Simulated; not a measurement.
`C[N](C)[Zn][Cl]` + HBr → `C[N](C)[Zn][Br]` + HCl at 400 K and 1 bar (ligand exchange at a Zn–Cl bond).

Calculated with an electronic-structure code (gas phase, PBE0-D4/def2-TZVP geometries, no zero-point term in ΔE). CCSD(T)/CBS is the MP2 limit (def2-TZVPP, def2-QZVPP) plus CCSD(T) − MP2 in def2-TZVPP, frozen cores. This one scheme is used for every species. For Br outer-core shells are correlated without core-valence functions, which leaves a few kJ/mol of doubt a bond. Scalar relativity is left out up to krypton. One conformer a species, not always the lowest.

```json
{"species": "`C[N](C)[Zn][Cl]`", "CCSD(T)/CBS energy (Eh)": "-2372.62212", "H − E (kJ/mol)": "250.6", "S (J/(mol·K))": "400.9"}
{"species": "HBr", "CCSD(T)/CBS energy (Eh)": "-2573.91920", "H − E (kJ/mol)": "27.6", "S (J/(mol·K))": "207.2"}
{"species": "`C[N](C)[Zn][Br]`", "CCSD(T)/CBS energy (Eh)": "-4486.16677", "H − E (kJ/mol)": "250.2", "S (J/(mol·K))": "412.9"}
{"species": "HCl", "CCSD(T)/CBS energy (Eh)": "-460.38127", "H − E (kJ/mol)": "29.6", "S (J/(mol·K))": "195.4"}
```

H − E and S are ideal-gas, rigid-rotor, harmonic terms from PBE0-D4/def2-TZVP, for one conformer and one mirror image of each species. 1 Eh = 2625.50 kJ/mol, R = 8.31446 J/(mol·K).

Task: By hand: ΔE, ΔH, ΔS and ΔG.

Result: ΔE = (-4486.16677) + (-460.38127) − (-2372.62212) − (-2573.91920) = -0.00672 Eh = -17.6 kJ/mol. Δ(H − E) = 250.2 + 29.6 − 250.6 − 27.6 = 1.6, so ΔH = -16.0 kJ/mol. ΔS = 412.9 + 195.4 − 400.9 − 207.2 = 0.2 J/(mol·K). ΔG = -16.0 − 400 × (0.2)/1000 = -16.1 kJ/mol.

Task: By hand: the equilibrium constant, and the temperature at which ΔG would vanish if ΔH and ΔS stayed fixed.

Result: log₁₀ K = −ΔG/(RT ln 10) = 2.1. ΔH and −TΔS have one sign here, so there is no such temperature.

The number of gas molecules stays the same, so ΔS is small and ΔH decides. A doubt of 5 kJ/mol in ΔE shifts log₁₀ K by 0.7 here. Other conformers and mirror images would add mixing entropy, several J/(mol·K) or more a flexible species. Modes under 60 cm⁻¹, often nearly free rotors, make the harmonic entropy too high. These are equilibria of isolated gas molecules and say nothing of rates. Largest T1 diagnostic: 0.014 (customary marks: 0.02 for closed shells, 0.045 for open ones).

ΔS is within the doubt of such terms, so its sign, and with it that verdict, could turn.

Wall times of runs on species here (2 to 11 atoms): CCSD(T)/def2-TZVPP single point (2 runs), 0.25 to 0.89 s each on 2 threads; PBE0-D4/def2-TZVPP single point (4 runs), 0.2 to 9 s each on 2 to 8 threads, plus one NVIDIA H100 GPU for one of the runs; CCSD(T)/def2-QZVPP single point (2 runs), 0.95 to 6.5 s each on 2 threads; PBE0-D4/def2-TZVP relaxation (4 runs), 0.65 to 87 s each on 2 to 8 threads, plus one NVIDIA H100 GPU for one of the runs; PBE0-D4/def2-TZVP vibrational analysis (4 runs), 1.5 s to 6.3 min each on 2 to 8 threads, plus one NVIDIA H100 GPU for one of the runs. They ran on AMD EPYC 7R13 or Arm Neoverse V2 (where recorded). Some hosts and some GPUs were shared with other jobs. The program was a development build.
